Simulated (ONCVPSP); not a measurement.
# Plane-wave convergence, ONCV potential for silicon

- Element: Si (Z = 14)
- Generator: ONCVPSP 4.0.1
- Type: optimised norm-conserving Vanderbilt (ONCV)
- Functional: PBE
- Relativity: scalar-relativistic
- Frozen core: [Ne]
- Valence charge: 4
- Reference configuration: 3s2 3p1.75 (charge +0.25)
- Partial waves: 3s: rc 1.95 bohr, ncon 4, nbas 7, qcut 3.4 1/bohr, 2 projectors, debl 1.2 Ha; 3p: rc 2.15 bohr, ncon 4, nbas 8, qcut 3.8 1/bohr, 2 projectors, debl 1.4 Ha; d scattering state at 0.41 Ha: rc 2.30 bohr, ncon 4, nbas 8, qcut 4.1 1/bohr, 2 projectors, debl 2.7 Ha
- Local potential: polynomial inside 1.50 bohr (lpopt 5, dvloc0 0 Ha)
- Core correction: polynomial model core, fcfact 0.15

**Question.** For each optimised wave give the share of its norm inside rc, the residual kinetic energy above qcut (Ha) and the cutoffs (Ha) for errors of 10, 1, 0.1 and 0.01 mHa per electron.

**Answer.**

```
         wave  norm inside rc  residual KE  10 mHa  1 mHa  0.1 mHa  0.01 mHa
           3s           0.463      2.7e-03     4.2   10.9     28.4      33.9
s projector 2           0.219      7.2e-03     5.5   10.7     25.7      35.5
           3p           0.361      5.8e-05     2.1    3.1      5.7      27.0
p projector 2           0.130      1.9e-04     3.2    4.1      8.6      22.3
d projector 1           0.226      7.6e-04     5.3    8.1     32.0      44.0
d projector 2           0.187      7.9e-02    16.4   51.0     58.8      74.0
```

The occupied waves need 11 Ha and 28 Ha for 1 and 0.1 mHa. The cutoffs count occupied waves only; projector 2 of the d channel, the hardest unoccupied one, needs 51 Ha at the loose tolerance.

Cost: the ONCVPSP run behind this needed 3 s of wall time on one thread (processor not recorded).
